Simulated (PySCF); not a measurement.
The PySCF input:
```python
from pyscf import gto, scf, dft

mol = gto.Mole()
mol.atom = '''
    C    -1.13716140    0.13829915    0.00803847
    Si    0.58617086   -0.07128885   -0.00414358
    H    -1.81304633   -0.69659217    0.17657780
    H    -1.59552052    1.11113481   -0.15248302
    H     2.02514325   -0.24629361   -0.01431551
'''
mol.basis = 'pcseg-1'
mol.charge = 1
mol.verbose = 4
mol.build()

mf = dft.RKS(mol)
mf.xc = 'blyp'
mf.disp = 'd3bj'
mf.kernel()
mf.analyze()
```

Q: What does this run give for the total energy, HOMO-LUMO gap, number of basis functions?

A: 
| Quantity | Value |
|---|---|
| total energy | -328.9539 Eh |
| HOMO-LUMO gap | 1.83 eV |
| number of basis functions | 47 |
